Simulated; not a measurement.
`C[SiH](F)[SiH2]F` + `CCO` → `CCO[SiH](C)F` + `F[SiH3]`  (cleavage of the Si–Si bond)

Computed with an electronic-structure code on PBE0-D4/def2-TZVP structures; ΔE is electronic, products minus reactants. CCSD(T)/CBS adds triple-zeta CCSD(T) − MP2 to the extrapolated MP2 energy (def2 sets, frozen cores). This one scheme is used for every species. Functionals use def2-TZVPP. One conformer a species, not always the lowest.

`C[SiH](F)[SiH2]F`:

Z-matrix (Å, degrees):
```
C
Si 1 1.858
H 1 1.094 2 109.7
H 1 1.092 2 111.3 3 119.6
H 1 1.093 2 110.9 3 -119.5
F 2 1.611 1 109.4 3 -179.5
Si 2 2.356 1 112.1 3 -61.1
H 2 1.488 1 110.5 3 62.9
F 7 1.611 2 107.7 1 57.6
H 7 1.486 2 112.9 1 176.5
H 7 1.488 2 111.8 1 -60.4
```

`CCO`:

Z-matrix (Å, degrees):
```
C
C 1 1.513
H 1 1.092 2 110.6
H 1 1.093 2 110.8 3 120.4
H 1 1.095 2 111.1 3 -120.1
O 2 1.413 1 112.9 3 56.8
H 2 1.099 1 110.2 3 -178.8
H 2 1.093 1 110.3 3 -60.9
H 6 0.961 2 108.2 1 58.8
```

`CCO[SiH](C)F`:

Cartesian coordinates in Å:
```
C 0.653 1.910 1.507
C 0.575 0.532 0.902
O 0.277 0.644 -0.479
Si 0.020 -0.590 -1.509
C -1.284 -1.767 -0.924
F 1.372 -1.434 -1.681
H -0.297 2.435 1.391
H 0.886 1.844 2.572
H 1.432 2.499 1.017
H -0.201 -0.059 1.405
H 1.528 0.004 1.030
H -0.286 0.034 -2.813
H -2.234 -1.249 -0.772
H -0.999 -2.245 0.017
H -1.442 -2.557 -1.663
```

`F[SiH3]`:

Cartesian coordinates in Å:
```
F -0.131 1.296 -0.857
Si 0.003 -0.034 0.022
H -0.511 -1.173 -0.774
H -0.796 0.142 1.257
H 1.434 -0.232 0.351
```

**Question.** Is it downhill or uphill in electronic energy at CCSD(T)/CBS, and by how much? (Best estimate.)

**Answer.** Computed: Downhill: ΔE = -1.43 eV.

**Question.** What do these levels give: r2SCAN-D4, PBE0-D4, ωB97M-V, CCSD(T)/def2-TZVPP, MP2/CBS(def2), CCSD/CBS(def2)? (Best estimate.)

**Answer.** The program gave: r2SCAN-D4 -1.37, PBE0-D4 -1.23, ωB97M-V -1.45, CCSD(T)/def2-TZVPP -1.45, MP2/CBS(def2) -1.51, CCSD/CBS(def2) -1.44 eV.

Largest T1 diagnostic among the species: 0.012.

In def2-TZVPP, CCSD(T) changes the Hartree–Fock value by +0.16 eV (the triples alone add +0.02 eV) and MP2 changes it by +0.08 eV. From PBE to PBE0 (25 % exact exchange), in def2-TZVPP and without D4, ΔE moves by −0.09 eV.

Wall times of runs on species here (5 to 15 atoms): PBE0-D4/def2-TZVPP single point (4 runs), 0.55 to 4.1 s each on 2 to 4 threads, plus one NVIDIA H100 GPU for one of the runs; B97M-V/def2-TZVPP single point (3 runs), 2.8 to 9 s each on 2 to 4 threads; PBE0-D4/def2-TZVP relaxation (4 runs), 2.8 to 98 s each on 2 to 4 threads, plus one NVIDIA H100 GPU for one of the runs; PBE0-D4/def2-TZVP vibrational analysis (3 runs), 7.5 s to 2.2 min each on 2 to 4 threads. They ran on AMD EPYC 7R13 or Arm Neoverse V1 (where recorded). Some hosts and some GPUs were shared with other jobs. The program was a development build.
